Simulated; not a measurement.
Values are calculated unless marked as measured or tabulated.
Species: Bk44+. Configuration: [Kr] 4d10 4f7 (the NIST ground configuration). Code: a radial shooting solver on a logarithmic mesh with Libxc functionals. Model: scalar-relativistic Kohn-Sham, LB94 model potential, spin-polarised, spherical densities, finite nucleus; open shells are filled with parallel spins first (spin-orbit coupling, left out, can overturn this in heavy ions); Fermi nuclear charge, rms radius 5.82 fm (estimated from 0.836 A^(1/3) + 0.57 fm).

Unscreened Slater integrals over Kohn-Sham orbitals (hartree). They are taken over the spin-up orbitals.

integral     value
F0(4f,4f)   3.1412
F2(4f,4f)   1.6735
F4(4f,4f)   1.0946
F6(4f,4f)  0.80163
F0(4f,4d)   2.9914
F2(4f,4d)   1.4895
F4(4f,4d)  0.96659
G1(4f,4d)   1.5311
G3(4f,4d)   1.0549
G5(4f,4d)  0.77455
F0(4f,4p)   3.0086
F2(4f,4p)   1.5191
G2(4f,4p)   1.2118
G4(4f,4p)  0.88730
F0(4f,4s)   3.1246
G3(4f,4s)   1.1226
F0(4d,4d)   2.9107
F2(4d,4d)   1.4835
F4(4d,4d)   1.0081
F0(4d,4p)   2.9229
F2(4d,4p)   1.4981
G1(4d,4p)   1.8734
G3(4d,4p)   1.1955
F0(4d,4s)   3.0191
G2(4d,4s)   1.5024
F0(4p,4p)   2.9428
F2(4p,4p)   1.5323
F0(4p,4s)   3.0386
G1(4p,4s)   2.0250
F0(4s,4s)   3.1494

Derived for the open shells (J is the average intra-shell exchange parameter used in DFT+U). 4f: F4/F2 = 0.654, F6/F2 = 0.479, J = (286 F2 + 195 F4 + 250 F6)/6435 = 0.1387 hartree.

Timing: the calculation behind this took 0.26 s (wall time) on one thread (processor not recorded).
